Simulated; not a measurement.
Md XLV, 57 electrons, occupied as [Kr] 4d10 4f11.

Calculated with a radial shooting solver on a logarithmic mesh with Libxc functionals: scalar-relativistic Kohn-Sham, r2SCAN, spin-polarised, spherical densities, finite nucleus; open shells are filled with parallel spins first (spin-orbit coupling, left out, can overturn this in heavy ions); meta-GGA in the generalised Kohn-Sham scheme; Fermi nuclear charge, rms radius 5.89 fm (estimated from 0.836 A^(1/3) + 0.57 fm).

Energy parts (eV):
| part | energy |
|---|---|
| total | -938579.57 |
| kinetic | 1159399.88 |
| electron-nucleus | -2320985.50 |
| Hartree | 236330.06 |
| exchange-correlation | -13324.02 |

Orbitals (lengths in bohr, moments of r in powers of bohr; r(90%) holds 90 % of the orbital's charge):
orbital  occ.  eigenvalue (eV)      <r^2>       <r^4>  r(90%)
1s up       1        -148133.2  0.0001987   1.171e-07  0.0221
1s down     1        -148133.2  0.0001987   1.171e-07  0.0221
2s up       1        -30189.10   0.002928  0.00001522  0.0777
2s down     1        -30189.01   0.002927  0.00001522  0.0777
2p up       3        -24497.97   0.002772  0.00001544  0.0779
2p down     3        -24497.82   0.002771  0.00001544  0.0779
3s up       1        -9118.505    0.01870   0.0005288   0.188
3s down     1        -9112.095    0.01869   0.0005277   0.188
3p up       3        -7563.582    0.02087   0.0006808   0.201
3p down     3        -7556.494    0.02085   0.0006792   0.200
3d up       5        -6409.466    0.01752   0.0005310   0.189
3d down     5        -6404.006    0.01749   0.0005292   0.189
4s up       1        -3612.597    0.08158    0.009381   0.383
4s down     1        -3603.746    0.08171    0.009412   0.383
4p up       3        -3088.947    0.09582     0.01309   0.417
4p down     3        -3081.071    0.09600     0.01314   0.418
4d up       5        -2638.538     0.1002     0.01489   0.433
4d down     5        -2630.530     0.1005     0.01496   0.434
4f up       7        -2205.221    0.08836     0.01260   0.418
4f down     4        -2195.425    0.08873     0.01272   0.419

The highest occupied level is 4f down at -2195.4 eV. Summed over all electrons, <r^2> = 3.076 bohr^2, which gives a Langevin (diamagnetic) susceptibility term of -2.44 x 10^-6 cm^3/mol. Spin moment in Bohr magnetons: 3.

Timing: the calculation behind this took 0.24 s on one thread (processor not recorded).
